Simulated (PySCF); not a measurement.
PySCF was given this input:
```python
from pyscf import gto, scf, dft, tdscf

mol = gto.M(
    atom='''
N    -0.000000   -0.000000   -0.904238
P     0.000000    0.000000    0.549084
H    -0.000000   -0.000000   -1.906591
''',
    basis='def2-svpd',
    charge=1,
    spin=0,
    verbose=3,
)

mf = dft.RKS(mol)
mf.xc = 'b3lyp'
mf.kernel()
td = mf.TDA()
td.nstates = 5
td.kernel()
td.analyze()
```

Question: What is the computed lowest excitation energy found (B3LYP/def2-SVPD, TDA run with PySCF)?

Answer: 5.65 eV

Question: Give the number of basis functions at the level B3LYP/def2-SVPD, TDA.

Answer: 52

Question: What is the computed excitation energies found (B3LYP/def2-SVPD, TDA)?

Answer: 5.65, 5.96, 5.96, 8.59, 8.59 eV
